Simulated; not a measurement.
Results of a calculation; reference values are marked as such.
Ionisation ladder of bohrium, from Bh to Bh9+. Each ion is in the ground configuration listed by NIST, and IE = E(next ion) - E(this ion). Level of theory: Dirac Kohn-Sham, PBEsol, spin-unpolarised, spherical densities, finite nucleus; open shells fill j = l - 1/2 first; Fermi nuclear charge, rms radius 5.97 fm (estimated from 0.836 A^(1/3) + 0.57 fm) (a radial shooting solver on a logarithmic mesh with Libxc functionals).

species      configuration  IE, Delta-SCF (eV)  -e(HOMO) (eV)   HOMO  IE, NIST (eV)       kind  error (eV)
Bh       [Rn] 5f14 6d5 7s2               7.520          3.468  6d5/2            7.7  semi-emp.      -0.180
Bh+      [Rn] 5f14 6d4 7s2              18.540         13.638  6d3/2           17.5  semi-emp.      +1.040
Bh2+     [Rn] 5f14 6d4 7s1              26.560         22.289  6d3/2           26.7  semi-emp.      -0.140
Bh3+         [Rn] 5f14 6d4              37.295         31.558  6d3/2           37.3  semi-emp.      -0.005
Bh4+         [Rn] 5f14 6d3              49.293         43.169  6d3/2           49.0  semi-emp.      +0.293
Bh5+         [Rn] 5f14 6d2              61.984         55.532  6d3/2           62.1  semi-emp.      -0.116
Bh6+         [Rn] 5f14 6d1              75.274         68.536  6d3/2           74.9  semi-emp.      +0.374
Bh7+             [Rn] 5f14              131.43         120.05  5f7/2            134     theory        -2.6
Bh8+             [Rn] 5f13              154.80         139.17  6p3/2            148     theory        +6.8
Bh9+             [Rn] 5f12              179.02         158.39  6p3/2            178     theory        +1.0

Reference values: NIST Atomic Spectra Database (exp. = measured, semi-emp. = semi-empirical, theory = theoretical value adopted there). The ionisation energy per charge of the ion left behind rises most, in proportion, at Bh7+ ([Rn] 5f14), from 10.753 to 16.429 eV. Against the entries that are not theoretical the mean signed error is +0.6 % and the largest +5.9 %. Spin polarisation and multiplet splitting are left out, so open shells lie too high by an amount that depends on their filling.

Beside tabulated values, note that spin-unpolarised runs miss the spin-polarisation part of the exchange energy of open shells.

Timing: 11 timed runs behind this needed 0.24 to 5.3 s of wall time each (median 0.27 s), on one thread (processor not recorded).
